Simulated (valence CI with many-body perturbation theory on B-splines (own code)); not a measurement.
Fr80+: electric-dipole lines

Level of theory: configuration interaction combined with many-body perturbation theory (CI+MBPT): five valence electrons over a frozen Dirac-Fock core [He], a basis of 11 s, 11 p, 10 d, 8 f, 5 g, 2 h functions for each j, with the one-electron correlation potential Σ1, the two-electron term Σ2, the three-electron term Σ3, Breit, model QED; selected CI, second order for the rest, scaled by the run's own slope (own B-spline code, finite nucleus).

No measured spectrum was set against this ion. As an estimate, large intervals hold to a few tenths of a per cent, small ones and those within an open d or f shell to about a per cent. Among the levels kept, up to 7900 cm⁻¹ of a level comes from second order outside the variational space, and about a tenth of that is noise between levels of different J, which matters for small intervals.

Lines 51 to 100 of 600 in falling wavelength, among levels below 20242 eV, chosen from the strongest by gf and those to the six lowest levels. Wavelengths and rates use the calculated energies. Electric multipoles are in the length gauge, E1 and E2 with the static RPA response of the core. Weak lines are less certain than strong ones. Lines between different terms over intervals too small for the method are left out, as are lines whose strength nearly cancels. The highest levels of a list are the least certain.

Levels are named by their leading jj configuration (3d3/2^4 stands for four electrons in 3d with j = 3/2), which in mixed levels can hold well under half, so a name can repeat and another be missing. Letters in brackets count levels of one name in rising energy.

```tsv
λ vac (nm)	Upper	Lower	A (s⁻¹)	S (a.u.) with core polarisation	S without
2.737	(2s 2p1/2^2 2p3/2^2) J=5/2	(2s^2 2p1/2 2p3/2^2) J=3/2	4.48e+10	2.72e-03	2.72e-03
2.505	(2s 2p1/2^2 2p3/2^2) J=1/2	(2s^2 2p1/2 2p3/2^2) J=1/2	1.06e+11	1.64e-03	1.64e-03
2.189	(2s 2p1/2^2 2p3/2^2) J=3/2	(2s^2 2p1/2 2p3/2^2) J=5/2	1.25e+11	2.58e-03	2.58e-03
2.106	(2s 2p1/2^2 2p3/2^2) J=3/2	(2s^2 2p1/2 2p3/2^2) J=3/2	3.70e+10	6.83e-04	6.84e-04
1.275	(2s 2p1/2 2p3/2^2 3d3/2) J=5/2 [e]	(2s 2p1/2 2p3/2^2 3p1/2) J=3/2 [d]	2.80e+12	1.72e-02	1.72e-02
1.273	(2s 2p1/2 2p3/2^2 3d3/2) J=3/2 [e]	(2s 2p1/2 2p3/2^2 3p1/2) J=1/2 [c]	1.59e+12	6.47e-03	6.47e-03
1.273	(2s^2 2p1/2 2p3/2 3d3/2) J=5/2 [b]	(2s^2 2p1/2 2p3/2 3p1/2) J=3/2 [b]	2.76e+12	1.69e-02	1.69e-02
1.272	(2s 2p1/2 2p3/2^2 3d3/2) J=7/2 [b]	(2s 2p1/2 2p3/2^2 3p1/2) J=5/2 [b]	2.14e+12	1.74e-02	1.74e-02
1.271	(2s 2p1/2 2p3/2^2 3d3/2) J=3/2 [e]	(2s 2p1/2 2p3/2^2 3p1/2) J=3/2 [d]	1.13e+12	4.59e-03	4.59e-03
1.265	(2s^2 2p1/2 2p3/2 3d3/2) J=3/2 [b]	(2s^2 2p1/2 2p3/2 3p1/2) J=3/2 [b]	2.96e+12	1.19e-02	1.19e-02
1.265	(2s 2p1/2 2p3/2^2 3d3/2) J=3/2 [f]	(2s 2p1/2 2p3/2^2 3p1/2) J=3/2 [d]	1.91e+12	7.64e-03	7.64e-03
1.265	(2s 2p1/2 2p3/2^2 3d3/2) J=5/2 [b]	(2s 2p1/2 2p3/2^2 3p1/2) J=5/2 [b]	3.33e+12	1.99e-02	1.99e-02
1.255	(2s 2p1/2 2p3/2^2 3d3/2) J=3/2 [b]	(2s 2p1/2 2p3/2^2 3p1/2) J=5/2 [b]	4.26e+12	1.66e-02	1.66e-02
1.255	(2s 2p1/2 2p3/2^2 3d3/2) J=1/2 [d]	(2s 2p1/2 2p3/2^2 3p1/2) J=1/2 [c]	2.42e+12	4.73e-03	4.73e-03
1.252	(2s 2p1/2 2p3/2^2 3p3/2) J=3/2 [a]	(2s 2p1/2 2p3/2^2 3s) J=5/2 [b]	2.18e+12	8.44e-03	8.44e-03
1.251	(2s 2p1/2 2p3/2^2 3p3/2) J=5/2 [a]	(2s 2p1/2 2p3/2^2 3s) J=3/2 [a]	3.13e+12	1.82e-02	1.82e-02
1.249	(2s^2 2p1/2 2p3/2 3d3/2) J=1/2 [b]	(2s^2 2p1/2 2p3/2 3p1/2) J=3/2 [b]	3.63e+12	6.99e-03	6.99e-03
1.248	(2s 2p1/2 2p3/2^2 3p3/2) J=7/2 [b]	(2s 2p1/2 2p3/2^2 3s) J=5/2 [b]	2.67e+12	2.04e-02	2.04e-02
1.246	(2s^2 2p3/2^2 3d5/2) J=9/2	(2s 2p1/2 2p3/2^2 3s) J=7/2	1.20e+12	1.15e-02	1.15e-02
1.243	(2s 2p1/2 2p3/2^2 3p3/2) J=3/2 [e]	(2s 2p1/2 2p3/2^2 3s) J=1/2 [c]	2.94e+12	1.11e-02	1.11e-02
1.242	(2s^2 2p1/2 2p3/2 3d3/2) J=5/2 [a]	(2s^2 2p1/2 2p3/2 3p1/2) J=5/2	1.00e+12	5.68e-03	5.68e-03
1.239	(2s 2p1/2 2p3/2^2 3p3/2) J=1/2 [c]	(2s 2p1/2 2p3/2^2 3s) J=1/2 [c]	5.63e+12	1.06e-02	1.06e-02
1.239	(2s 2p1/2 2p3/2^2 3p3/2) J=1/2 [a]	(2s 2p1/2 2p3/2^2 3s) J=3/2 [a]	6.84e+12	1.28e-02	1.28e-02
1.238	(2s 2p1/2^2 2p3/2 3d3/2) J=5/2 [a]	(2s 2p1/2^2 2p3/2 3p1/2) J=3/2 [a]	2.32e+12	1.30e-02	1.30e-02
1.238	(2p1/2^2 2p3/2^2 3p3/2) J=5/2	(2p1/2^2 2p3/2^2 3s) J=3/2	3.20e+12	1.80e-02	1.80e-02
1.237	(2s 2p1/2^2 2p3/2 3d3/2) J=5/2 [a]	(2s 2p1/2^2 2p3/2 3p1/2) J=5/2	2.65e+12	1.49e-02	1.49e-02
1.236	(2p1/2^2 2p3/2^2 3p3/2) J=1/2	(2p1/2^2 2p3/2^2 3s) J=3/2	6.77e+12	1.26e-02	1.26e-02
1.235	(2s 2p1/2^2 2p3/2 3d3/2) J=3/2 [b]	(2s 2p1/2^2 2p3/2 3p1/2) J=3/2 [b]	2.11e+12	7.86e-03	7.86e-03
1.234	(2s 2p1/2^2 2p3/2 3p3/2) J=3/2 [a]	(2s 2p1/2^2 2p3/2 3s) J=3/2 [a]	5.27e+12	1.95e-02	1.96e-02
1.234	(2s 2p1/2^2 2p3/2 3d3/2) J=3/2 [b]	(2s 2p1/2^2 2p3/2 3p1/2) J=1/2	2.72e+12	1.01e-02	1.01e-02
1.232	(2s^2 2p1/2 2p3/2 3p3/2) J=3/2 [a]	(2s^2 2p1/2 2p3/2 3s) J=3/2 [b]	3.53e+12	1.30e-02	1.30e-02
1.232	(2s^2 2p3/2^2 3d3/2) J=7/2	(2s^2 2p3/2^2 3p1/2) J=5/2	5.03e+12	3.71e-02	3.71e-02
1.231	(2s 2p1/2 2p3/2^2 3p3/2) J=7/2 [c]	(2s 2p1/2 2p3/2^2 3s) J=5/2 [c]	7.07e+12	5.21e-02	5.21e-02
1.231	(2s 2p1/2 2p3/2^2 3d3/2) J=5/2 [a]	(2s 2p1/2 2p3/2^2 3p1/2) J=5/2 [a]	2.70e+12	1.49e-02	1.49e-02
1.230	(2s 2p1/2 2p3/2^2 3p3/2) J=5/2 [c]	(2s 2p1/2 2p3/2^2 3s) J=3/2 [d]	4.48e+12	2.47e-02	2.47e-02
1.230	(2s^2 2p3/2^2 3d3/2) J=3/2 [a]	(2s^2 2p3/2^2 3p1/2) J=3/2	3.92e+12	1.44e-02	1.44e-02
1.230	(2s 2p1/2^2 2p3/2 3d3/2) J=5/2 [b]	(2s 2p1/2^2 2p3/2 3p1/2) J=3/2 [b]	5.08e+12	2.80e-02	2.80e-02
1.230	(2s^2 2p3/2^2 3d3/2) J=5/2	(2s^2 2p3/2^2 3p1/2) J=5/2	2.67e+12	1.47e-02	1.47e-02
1.229	(2s^2 2p3/2^2 3p3/2) J=5/2	(2s^2 2p3/2^2 3s) J=3/2	3.48e+12	1.91e-02	1.91e-02
1.229	(2s 2p1/2 2p3/2^2 3d3/2) J=5/2 [c]	(2s 2p1/2 2p3/2^2 3p1/2) J=5/2 [c]	8.74e+11	4.81e-03	4.81e-03
1.229	(2s 2p1/2^2 2p3/2 3d3/2) J=3/2 [a]	(2s 2p1/2^2 2p3/2 3p1/2) J=3/2 [a]	4.04e+12	1.48e-02	1.48e-02
1.229	(2s^2 2p1/2^2 3d3/2) J=3/2	(2s^2 2p1/2^2 3p1/2) J=1/2	5.04e+12	1.85e-02	1.85e-02
1.228	(2s^2 2p3/2^2 3d3/2) J=5/2	(2s^2 2p3/2^2 3p1/2) J=3/2	2.35e+12	1.29e-02	1.29e-02
1.228	(2s^2 2p3/2^2 3p3/2) J=1/2	(2s^2 2p3/2^2 3s) J=3/2	7.34e+12	1.34e-02	1.34e-02
1.228	(2s^2 2p3/2^2 3d3/2) J=3/2 [b]	(2s^2 2p3/2^2 3p1/2) J=1/2	4.92e+12	1.80e-02	1.80e-02
1.227	(2s^2 2p1/2 2p3/2 3d3/2) J=3/2 [a]	(2s^2 2p1/2 2p3/2 3p1/2) J=3/2 [a]	1.96e+12	7.15e-03	7.15e-03
1.227	(2s 2p1/2 2p3/2^2 3d3/2) J=7/2 [c]	(2s 2p1/2 2p3/2^2 3p1/2) J=5/2 [c]	5.02e+12	3.66e-02	3.66e-02
1.227	(2s^2 2p1/2 2p3/2 3d3/2) J=5/2 [a]	(2s^2 2p1/2 2p3/2 3p1/2) J=3/2 [a]	3.98e+12	2.18e-02	2.18e-02
1.226	(2s 2p1/2 2p3/2^2 3d3/2) J=3/2 [c]	(2s 2p1/2 2p3/2^2 3p1/2) J=1/2 [a]	4.55e+12	1.66e-02	1.66e-02
1.226	(2s 2p1/2 2p3/2^2 3p3/2) J=1/2 [b]	(2s 2p1/2 2p3/2^2 3s) J=3/2 [c]	2.59e+12	4.71e-03	4.72e-03
```

Time and hardware: the calculation behind this needed 2.3 min of wall time on one thread of Arm Neoverse V1. The host was shared with other jobs, which can slow a run.
